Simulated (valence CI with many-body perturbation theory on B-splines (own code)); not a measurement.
The numbers below are computed, except where a source is named.
## Energy levels of Cn CVI

Level of theory: relativistic CI+MBPT: five valence electrons over a frozen Dirac-Fock core [He], radial functions for each j: 9 s, 9 p, 8 d, 6 f, 3 g, 1 h, with the one-electron correlation potential Σ1 (screened to all orders), the two-electron term Σ2, the three-electron term Σ3, Breit, model QED; selected single and double excitations, second order for the rest (own B-spline code, finite nucleus).

No measured spectrum was set against this ion. As an estimate, large intervals hold to a few tenths of a per cent, small ones and those within an open d or f shell to about a per cent. Among the levels kept, up to 1700 cm⁻¹ of a level comes from second order outside the variational space, and about a tenth of that is noise between levels of different J, which matters for small intervals. The start configuration was taken from a lighter ion of the sequence.

Levels 46 to 57 of 57, with energies above the lowest level, (2s^2 2p1/2^2 2p3/2) J=3/2. "Leading %" is the weight of the configuration and term that name the level; weights of strongly mixed levels are sums over their largest components and can fall short. In the jj column 3d3/2^4 stands for four electrons in 3d with j = 3/2.

| No. | Configuration | Term | J | E (eV) | Leading % | Leading jj | g | Second component |
| --- | --- | --- | --- | --- | --- | --- | --- | --- |
| 46 | 2s2 2p2 3p | 2F° | 7/2 | 33658 | 66 | 2s^2 2p1/2 2p3/2 3p3/2 (100 %) | 1.166 | 34 % 2s2 2p2 3p 4D° |
| 47 | 2s2 2p2 3p | 2D° | 3/2 | 33659 | 52 | 2s^2 2p1/2 2p3/2 3p3/2 (100 %) | 1.030 | 22 % 2s2 2p2 3p 2P° |
| 48 | 2s2 2p2 3p | 4S° | 3/2 | 33711 | 36 | 2s^2 2p1/2 2p3/2 3p3/2 (100 %) | 1.414 | 18 % 2s2 2p2 3p 2D° |
| 49 | 2s2 2p2 3p | 2D° | 5/2 | 33714 | 68 | 2s^2 2p1/2 2p3/2 3p3/2 (100 %) | 1.122 | 14 % 2s2 2p2 3p 2F° |
| 50 | 2s2 2p2 3p | 2P° | 1/2 | 33764 | 87 | 2s^2 2p1/2 2p3/2 3p3/2 (100 %) | 0.520 | 9 % 2s2 2p2 3p 4D° |
| 51 | 2s2 2p2 3d | 4F | 5/2 | 33824 | 46 | 2s^2 2p1/2 2p3/2 3d3/2 (100 %) | 0.903 | 43 % 2s2 2p2 3d 2F |
| 52 | 2s2 2p2 3d | 4F | 3/2 | 33829 | 43 | 2s^2 2p1/2 2p3/2 3d3/2 (100 %) | 0.914 | 26 % 2s2 2p2 3d 2P |
| 53 | 2s2 2p2 3d | 2G | 7/2 | 33836 | 59 | 2s^2 2p1/2 2p3/2 3d3/2 (100 %) | 0.940 | 25 % 2s2 2p2 3d 2F |
| 54 | 2s2 2p2 3d | 4D | 1/2 | 33847 | 72 | 2s^2 2p1/2 2p3/2 3d3/2 (100 %) | 0.384 | 17 % 2s2 2p2 3d 2P |
| 55 | 2s2 2p2 3d | 2D | 5/2 | 33856 | 39 | 2s^2 2p1/2 2p3/2 3d3/2 (100 %) | 1.080 | 25 % 2s2 2p2 3d 2F |
| 56 | 2s2 2p2 3d | 2D | 3/2 | 33862 | 48 | 2s^2 2p1/2 2p3/2 3d3/2 (100 %) | 1.029 | 20 % 2s2 2p2 3d 2P |
| 57 | 2s2 2p2 3d | 2P | 1/2 | 33882 | 40 | 2s^2 2p1/2 2p3/2 3d3/2 (100 %) | 1.314 | 27 % 2s2 2p2 3d 2S |

Cost: the calculation behind this took 3 min on one thread of AMD EPYC 7R43 (Zen 3). The host was shared with other jobs.
